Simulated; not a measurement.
Values are calculated unless marked as measured or tabulated.
Ho8+, 59 electrons, occupied as [Kr] 4d10 4f(5/2: 5, 7/2: 1) 5s2 5p(1/2: 2, 3/2: 3) (not the ground configuration). Code: a radial shooting solver on a logarithmic mesh with Libxc functionals. Model: Dirac Kohn-Sham, BLYP, spin-unpolarised, spherical densities, finite nucleus; Fermi nuclear charge, rms radius 5.2022 fm.

Normalised radial functions P(r) = r R(r) (large component), r in bohr:

```
   r/bohr * 4d5/2, o 5s1/2 (the largest magnitude, 1.46, reaches the edge; | marks zero, & curves that meet)
 0.001936                             * o
 0.002218                             * o
 0.002541                             * o
 0.002911                             * o
 0.003336                             * o
 0.003821                             *  o
 0.004378                             *  o
 0.005016                             *  o
 0.005747                             *  o
 0.006637                             *  o
 0.007604                             *  o
 0.008711                             *   o
 0.009981                             *   o
  0.01143                             *  o
   0.0131                             *  o
  0.01501                             *  o
   0.0172                             * o
   0.0197                             |*o
  0.02257                             |&
  0.02586                             o*
  0.02963                            o| *
  0.03394                          o  | *
  0.03889                         o   |  *
  0.04455                        o    |   *
  0.05104                        o    |    *
  0.05848                       o     |      *
    0.067                        o    |       *
  0.07676                         o   |         *
  0.08794                           o |           *
   0.1007                             o             *
   0.1154                             |  o           *
   0.1322                             |     o         *
   0.1515                             |       o      *
   0.1736                             |       o    *
   0.1989                             |      o  *
   0.2278                             |   o*
    0.261                           * o
   0.2991                    *   o    |
   0.3426             *      o        |
   0.3925       *         o           |
   0.4497   *              o          |
   0.5194  *                   o      |
    0.595   *                        o|
   0.6817      *                      |      o
    0.781           *                 |             o
   0.8948               *             |                  o
    1.025                    *        |                    o
    1.175                       *     |                   o
    1.346                          *  |                o
    1.542                           * |            o
    1.766                            *|        o
    2.024                             *    o
    2.318                             *  o
    2.656                             *o
    3.043                             &
    3.486                             &
    3.994                             &
```

4d5/2: eigenvalue -307.28 eV, 1 radial node at r = 0.252 bohr, <r> = 0.583 bohr, 90 % of the charge inside 0.871 bohr. 5s1/2: eigenvalue -173.10 eV, 4 radial nodes at r = 0.0251, 0.0995, 0.259, 0.604 bohr, <r> = 1.13 bohr, 90 % of the charge inside 1.60 bohr.

Run time: the run behind this took 0.17 s of wall time on one thread (processor not recorded).
